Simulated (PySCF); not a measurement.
**Ionisation energy of Db⁸⁸⁺ by level of theory**

Db⁸⁸⁺ [Ne] 3s2 3p5 (2P) → Db⁸⁹⁺ [Ne] 3s2 3p4 (3P), as a difference of total energies. Calculation: PySCF 2.14, in an uncontracted even-tempered set (16 s from 35 bohr⁻², ratio 2.5; 13 p from 45 bohr⁻², ratio 2.5; 4 d from 180 bohr⁻², ratio 2.7; 4 f from 260 bohr⁻², ratio 2.7); the spin-free X2C one-electron Hamiltonian (Gaussian nucleus). Correlated levels: outer shells: 1s2 frozen; virtual orbitals above 40 to 60 times the deepest correlated orbital energy dropped. The calculations carry no spin-orbit coupling.

```json
{"method": "UHF", "ionisation energy (eV)": "14062.4"}
{"method": "LDA", "ionisation energy (eV)": "14062.8"}
{"method": "PBE", "ionisation energy (eV)": "14065.2"}
{"method": "PBE0", "ionisation energy (eV)": "14065.1"}
{"method": "r2SCAN", "ionisation energy (eV)": "14066.6"}
{"method": "BP86", "ionisation energy (eV)": "14067.2"}
{"method": "M06", "ionisation energy (eV)": "14064.8"}
{"method": "MP2 (outer shells)", "ionisation energy (eV)": "14063.9"}
{"method": "SCS-MP2 (outer shells)", "ionisation energy (eV)": "14063.8"}
```

Spin-orbit coupling is strong in these open shells (close to jj coupling). The scalar numbers leave it out and a first-order estimate fails, so it can dominate the gap to the real levels.

Breit and QED terms and the two-electron picture change are absent.

For comparison: 13500 ± 300 eV (theoretical estimate listed by NIST; NIST Atomic Spectra Database, ionization energies).
